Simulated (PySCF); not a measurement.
W(CMe)F3: computed shieldings and shifts

W(CMe)F3, C2H3F3W.

Geometry (Å), atoms numbered from 1 in this order:
```xyz
9

W    -0.004    0.011   -1.603
C     0.004   -0.003    0.133
C     0.005   -0.011    1.598
H     0.537    0.869    1.995
H    -1.025    0.007    1.990
H     0.502   -0.915    1.986
F     1.816    0.022   -2.046
F    -0.926    1.590   -2.012
F    -0.909   -1.569   -2.042
```

GIAO calculations in PySCF on the PBE0-D3(BJ)/def2-SVP structure: isolated species, scalar relativity only through the core potential, equivalent atoms averaged; basis pcSseg-1 (def2-TZVP on W).

(1) Give the isotropic shieldings (ppm) with PBE0, wB97X-D.

(2) And the chemical shifts, against references computed in the same way?

(3) Which part of the shielding of F7/F8/F9 depends on the functional?

Results:

(1) 
```tsv
atoms	environment	PBE0	wB97X-D
F7/F8/F9	fluorine bonded to W	139.7	155.8
C2	carbon bonded to C, W	-109.3	-122.0
C3	carbon bonded to C, 3 H	150.0	150.3
H4/H5/H6	hydrogen on a carbon bonded to C	29.11	29.37
HOMO–LUMO gap (eV)	–	5.73	9.37
```

(2) 
```tsv
atoms	nucleus, reference	PBE0	wB97X-D
F7/F8/F9	¹⁹F, CFCl3	37.5	31.4
C2	¹³C, TMS	293.7	306.5
C3	¹³C, TMS	34.4	34.2
H4/H5/H6	¹H, TMS	2.15	2.01
```

(3) Diamagnetic: PBE0 470, wB97X-D 471 ppm; paramagnetic: PBE0 -330, wB97X-D -315 ppm. The diamagnetic part, set mainly by inner electrons, hardly moves; the paramagnetic part goes with low-lying magnetically allowed excitations and carries the spread.

W is described by an effective core potential, so it has no shielding of its own here; spin–orbit effects on the atoms bonded to it, which can be large, are absent, and the values of these neighbours are rough. Unscaled 19F shifts against computed CFCl3 carry errors that often reach 10 to 50 ppm.

Wall times with 9 atoms in the input: wB97X-D/pcSseg-1 W:def2-TZVP NMR shielding, 21 s; PBE0/pcSseg-1 W:def2-TZVP NMR shielding, 23 s. They ran on one thread (processor not recorded). The times give a sense of scale, and aren't a controlled comparison.
